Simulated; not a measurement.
Reactions of CH₇BSi, SMILES `B[SiH2]C`.

Program: an electronic-structure code. Geometries: PBE0-D4/def2-TZVP. ΔE: electronic, gas phase. CBS: MP2 limit from def2 TZ/QZ plus the TZ coupled-cluster correction, frozen cores. This one scheme is used for every species, atoms too. DFT in def2-TZVPP. No spin–orbit coupling; open shells (•) take unrestricted orbitals. Spin–orbit coupling would lower the free atoms: a little for B, C, Si. For Br, Se outer-core shells are correlated without core-valence functions, so the limit isn't a true one: a few kJ/mol of doubt a bond, and 10 to 20 or more in all where bonds break to atoms. Scalar relativity is left out up to krypton. Each species was taken in one conformer, which may not be the lowest.

| reaction | CCSD(T)/CBS(def2) (kJ/mol) |
| --- | --- |
| `B[SiH2]C` + `O=C[SeH]` → `B[Se]C=O` + `C[SiH3]` | -122 |
| `B[SiH2]C` + HBr → `C[SiH2]Br` + BH₃ | ? |
| `B[SiH2]C` + `N[SiH3]` → `BN[SiH3]` + `C[SiH3]` | -167 |
| `B[SiH2]C` → B• + C• + 7 H• + Si• | ? |
| `B[SiH2]C` + `OCO` → `C[SiH2]OCO` + BH₃ | -111 |
| `B[SiH2]C` → BH₃ + `C[SiH]` | 214 |
| `B[SiH2]C` + `C#C[SiH2]O` → `BO[SiH2]C#C` + `C[SiH3]` | -163 |
| `B[SiH2]C` + CH₃OH → `B[SiH2]OC` + CH₄ | -96 |
| `B[SiH2]C` + H₂O → `B[SiH2]O` + CH₄ | -88 |
| `B[SiH2]C` + H₂O → `C[SiH2]O` + BH₃ | ? |

(1) Fill in the missing values. (Best estimate.)

Largest T1 diagnostic: 0.016, for `B[Se]C=O`.

Results:

(1) The program gave: `B[SiH2]C` + HBr → `C[SiH2]Br` + BH₃: -121.5 kJ/mol; `B[SiH2]C` → B• + C• + 7 H• + Si•: +3309.2 kJ/mol; `B[SiH2]C` + H₂O → `C[SiH2]O` + BH₃: -108.6 kJ/mol.

Wall-clock times of runs on species here (2 to 13 atoms): PBE0-D4/def2-TZVPP single point (20 runs), 0.2 to 4.1 s each; PBE0-D4/def2-TZVP relaxation (20 runs), 0.8 to 52 s each; CCSD(T)/def2-TZVPP single point (20 runs), 0.3 s to 5.8 min each; PBE0-D4/def2-TZVP vibrational analysis (18 runs), 0.8 s to 2.5 min each. They ran on 2 to 4 threads of various AMD EPYC, Arm Neoverse and Intel Xeon processors (where recorded). Some hosts were shared with other jobs. The program was a development build.
